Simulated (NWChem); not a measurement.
Everything below was run with NWChem. System: C2H2Cl2, charge 1, spin multiplicity 2, at the geometry of a parent with another charge or spin, in a state set for the comparison that need not be this species' ground state. Its SCF solution wasn't tested for a lower state. Level: UPBE0/aug-cc-pVTZ.

The NWChem input:

```
start mol
memory heap 200 mb stack 900 mb global 1100 mb
charge 1
geometry units angstroms nocenter noautoz
  Cl    -2.135208    -0.353592     0.000000
  C     -0.561707     0.370088     0.000000
  C      0.561707    -0.370088     0.000000
  Cl     2.135208     0.353592     0.000000
  H     -0.555349     1.470495     0.000000
  H      0.555349    -1.470495     0.000000
  symmetry group C2h
end
basis spherical
  * library aug-cc-pvtz
end
dft
  xc pbe0
  odft
  mult 2
  semidirect memsize 60000000 filesize 0
  iterations 100
end
task dft energy
```

Output (cleaned and shortened):

```
             Northwest Computational Chemistry Package (NWChem) 7.3.0
             --------------------------------------------------------

                                NWChem Input Module
                                -------------------

 Scaling coordinates for geometry "geometry" by  1.889725989
 (inverse scale =  0.529177249)

 Turning off AUTOSYM since
 SYMMETRY directive was detected!

                             Geometry "geometry" -> ""
                             -------------------------

 Output coordinates in angstroms (scale by  1.889725989 to convert to a.u.)

  No.       Tag          Charge          X              Y              Z
 ---- ---------------- ---------- -------------- -------------- --------------
    1 Cl                  17.0000    -2.13520800    -0.35359200     0.00000000
    2 C                    6.0000    -0.56170700     0.37008800     0.00000000
    3 C                    6.0000     0.56170700    -0.37008800     0.00000000
    4 Cl                  17.0000     2.13520800     0.35359200     0.00000000
    5 H                    1.0000    -0.55534900     1.47049500     0.00000000
    6 H                    1.0000     0.55534900    -1.47049500     0.00000000

 Effective nuclear repulsion energy (a.u.)     174.3689148780

            Nuclear Dipole moment (a.u.)
            ----------------------------
        X                 Y               Z
 ---------------- ---------------- ----------------
     0.0000000000     0.0000000000     0.0000000000

      Symmetry information
      --------------------

 Group name             C2h
 Group number             21
 Group order               4
 No. of unique centers     3

      Symmetry unique atoms

     1    2    5


 Summary of "ao basis" -> "" (spherical)
 ------------------------------------------------------------------------------
       Tag                 Description            Shells   Functions and Types
 ---------------- ------------------------------  ------  ---------------------
 *                        aug-cc-pvtz                 on all atoms

                                 NWChem DFT Module
[...]
 overlap   0.999  0.999  1.000  1.000  0.998  1.000  0.998  1.000  0.999  1.000

   alpha    141    142    143    144    145    146    147    148    149    150
    beta    141    142    143    144    145    146    147    148    149    150
 overlap   0.999  0.997  0.999  0.997  1.000  0.999  1.000  0.999  0.999  0.999

   alpha    151    152    153    154    155    156    157    158    159    160
    beta    151    152    153    154    156    155    159    157    158    160
 overlap   1.000  1.000  1.000  1.000  0.997  0.999  0.999  0.996  0.998  0.997

   alpha    161    162    163    164    165    166    167    168    169    170
    beta    161    162    163    164    165    166    167    168    169    170
 overlap   0.999  0.999  0.998  0.999  1.000  1.000  1.000  1.000  1.000  1.000

   alpha    171    172    173    174    175    176    177    178    179    180
    beta    171    172    173    174    175    176    177    178    179    180
 overlap   0.997  1.000  1.000  0.996  0.999  0.976  1.000  0.976  0.998  0.999

   alpha    181    182    183    184    185    186    187    188    189    190
    beta    181    182    183    185    184    186    187    188    189    190
 overlap   0.961  0.961  0.927  0.999  0.926  0.998  0.999  1.000  0.999  1.000

   alpha    191    192    193    194    195    196    197    198    199    200
    beta    191    192    193    194    195    196    197    198    199    200
 overlap   1.000  1.000  0.997  1.000  0.997  1.000  0.996  1.000  1.000  0.996

   alpha    201    202    203    204    205    206    207    208    209    210
    beta    201    202    203    204    205    206    207    208    209    211
 overlap   1.000  1.000  1.000  1.000  1.000  0.997  1.000  0.996  1.000  1.000

   alpha    211    212    213    214    215    216    217    218    219    220
    beta    210    212    213    214    215    216    217    219    218    220
 overlap   1.000  0.999  0.999  1.000  1.000  1.000  1.000  0.999  1.000  1.000

   alpha    221    222    223    224    225    226    227    228    229    230
    beta    221    222    223    224    225    226    227    228    229    230
 overlap   1.000  0.999  1.000  1.000  1.000  1.000  1.000  1.000  1.000  1.000

   alpha    231    232    233    234    235    236    237    238
    beta    231    232    233    234    235    236    237    238
 overlap   1.000  1.000  1.000  1.000  1.000  1.000  1.000  1.000

     --------------------------
     Expectation value of S2:
     --------------------------
      <S2> =      0.7542 (Exact =     0.7500)

 center of mass
 --------------
 x =   0.00000000 y =   0.00000000 z =   0.00000000

 moments of inertia (a.u.)
 ------------------
          58.529161959238        -164.866168661341           0.000000000000
        -164.866168661341        1167.909074148010           0.000000000000
           0.000000000000           0.000000000000        1226.438236107248

     Multipole analysis of the density
     ---------------------------------

     L   x y z        total         alpha         beta         nuclear
     -   - - -        -----         -----         ----         -------
     0   0 0 0      1.000000    -24.000000    -23.000000     48.000000

     1   1 0 0      0.000000     -0.000000      0.000000      0.000000
     1   0 1 0     -0.000000      0.000000     -0.000000      0.000000
     1   0 0 1     -0.000000     -0.000000     -0.000000      0.000000

     2   2 0 0    -14.026808   -296.607527   -286.692824    569.273543
     2   1 1 0      1.014617    -38.675087    -37.237791     76.927495
     2   1 0 1     -0.000000     -0.000000     -0.000000      0.000000
     2   0 2 0    -21.889270    -29.638636    -28.744129     36.493495
     2   0 1 1     -0.000000     -0.000000     -0.000000      0.000000
     2   0 0 2    -25.248468    -13.605247    -11.643221      0.000000

 Task  times  cpu:       85.0s     wall:       85.0s

 Total times  cpu:       85.0s     wall:       85.0s
```
